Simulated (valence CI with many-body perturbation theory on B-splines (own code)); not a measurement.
The numbers below are computed, except where a source is named.
From CI to CI+MBPT in Rn72+

Method: relativistic CI+MBPT: four valence electrons over a frozen Dirac-Fock core [Ne], a basis of 11 s, 11 p, 9 d, 7 f, 5 g, 2 h, 1 i functions for each j, with the one-electron correlation potential Σ1, the two-electron term Σ2, the three-electron term Σ3, Breit, model QED; selected CI, second order for the rest (own B-spline code, finite nucleus).

The last digits are not significant, and no measured levels were compared; by estimate large intervals hold to a few tenths of a per cent, small ones and those within an open d or f shell to about a per cent.

Each rung adds one term. CI alone is the Dirac-Coulomb CI over the frozen core; QED comes last and gives the full result, which names the levels. Energies are above (3s^2 3p1/2^2) J=0 on the same rung, in Ry.

Levels are named by their leading jj configuration (3d3/2^4 stands for four electrons in 3d with j = 3/2), which in mixed levels can hold well under half, so a name can repeat and another be missing. Letters in brackets count levels of one name in rising energy.

| Level | CI alone |
| --- | --- |
| (3s^2 3p1/2 3p3/2) J=1 | 54.34 |
| (3s^2 3p1/2 3p3/2) J=2 | 55.20 |
| (3s 3p1/2^2 3p3/2) J=2 | 70.45 |
| (3s 3p1/2^2 3p3/2) J=1 | 72.71 |
| (3s^2 3p1/2 3d3/2) J=2 | 74.23 |
| (3s^2 3p1/2 3d3/2) J=1 | 78.42 |
| (3s^2 3p1/2 3d5/2) J=2 | 88.19 |
| (3s^2 3p1/2 3d5/2) J=3 | 88.44 |
| (3s 3p1/2^2 3d3/2) J=1 | 90.62 |
| (3s 3p1/2^2 3d3/2) J=2 | 91.35 |
| (3s 3p1/2^2 3d5/2) J=3 | 104.29 |
| (3s 3p1/2^2 3d5/2) J=2 | 105.52 |
| (3s^2 3p3/2^2) J=2 | 110.17 |
| (3s^2 3p3/2^2) J=0 | 111.90 |
| (3s 3p1/2 3p3/2^2) J=2 [a] | 123.77 |
| (3s 3p1/2 3p3/2^2) J=3 | 125.63 |

Question: What do these energies become with core correlation, Breit and QED?

Answer: (3s^2 3p1/2 3p3/2) J=1 53.78 (-0.564); (3s^2 3p1/2 3p3/2) J=2 54.57 (-0.629); (3s 3p1/2^2 3p3/2) J=2 69.76 (-0.689); (3s 3p1/2^2 3p3/2) J=1 72.01 (-0.695); (3s^2 3p1/2 3d3/2) J=2 73.35 (-0.884); (3s^2 3p1/2 3d3/2) J=1 77.56 (-0.856); (3s^2 3p1/2 3d5/2) J=2 87.11 (-1.075); (3s^2 3p1/2 3d5/2) J=3 87.28 (-1.164); (3s 3p1/2^2 3d3/2) J=1 89.73 (-0.886); (3s 3p1/2^2 3d3/2) J=2 90.41 (-0.937); (3s 3p1/2^2 3d5/2) J=3 103.08 (-1.213); (3s 3p1/2^2 3d5/2) J=2 104.34 (-1.180); (3s^2 3p3/2^2) J=2 109.02 (-1.147); (3s^2 3p3/2^2) J=0 110.82 (-1.085); (3s 3p1/2 3p3/2^2) J=2 [a] 122.56 (-1.211); (3s 3p1/2 3p3/2^2) J=3 124.29 (-1.337).

Question: How does the ionisation energy move along the ladder, and which term matters most?

Answer: CI alone 9627.2, + Σ1 9628.5, + Σ2 9628.7, + Σ3 9628.4, + Breit 9610.5, + QED 9609.6 eV. The largest step is Breit, -18.0 eV. NIST lists 9610 ± 70 eV (theoretical).

The run behind this took 3.4 min (wall time) on one thread of Arm Neoverse V1. The host was shared, so the time is rough.
